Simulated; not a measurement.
Q: Am+, 94 electrons, occupied as [Rn] 5f7 6d1 (not the ground configuration). Calculated with a radial shooting solver on a logarithmic mesh with Libxc functionals: scalar-relativistic Kohn-Sham, exchange-only LDA, spin-unpolarised, spherical densities, point nucleus. Some entries of the table are withheld. Estimate them.

| orbital | occ. | eigenvalue (eV) | <1/r> (bohr^-1) | r(max) (bohr) |
|---|---|---|---|---|
| 1s | 2 | -125571.5 | 130.6 | (1) |
| 2s | 2 | -23773.01 | 30.77 | 0.04591 |
| 2p | 6 | -19506.90 | 25.16 | (2) |
| 3s | 2 | -6065.574 | 11.30 | 0.1303 |
| 3p | 6 | -4891.672 | 9.734 | 0.1339 |
| 3d | 10 | -3927.363 | 8.998 | 0.1096 |
| 4s | 2 | -1575.555 | 4.941 | 0.2895 |
| 4p | 6 | -1192.900 | 4.302 | 0.3112 |
| 4d | 10 | -826.7923 | 3.886 | 0.3140 |
| 4f | 14 | -444.7667 | 3.548 | 0.2706 |
| 5s | 2 | -357.2653 | 2.257 | 0.5958 |
| 5p | 6 | -236.6806 | 1.934 | 0.6643 |
| 5d | 10 | -115.1546 | (3) | 0.7470 |
| 6s | 2 | -55.1261 | 0.9544 | 1.262 |
| 6p | 6 | -27.1848 | 0.7382 | 1.529 |
| 7s | 0 | -7.9816 | 0.3267 | 3.299 |
| 5f | 7 | -6.7446 | 1.005 | 0.9587 |
| 6d | 1 | -5.3748 | 0.3947 | 2.424 |
| 7p | 0 | -4.3002 | 0.2289 | 4.652 |

A: 
(1) 1s r(max) (bohr): 0.007647
(2) 2p r(max) (bohr): 0.03963
(3) 5d <1/r> (bohr^-1): 1.611

Time and hardware: the calculation behind this took 0.21 s of wall time on one thread of Arm Neoverse V2. The host was shared with other jobs.
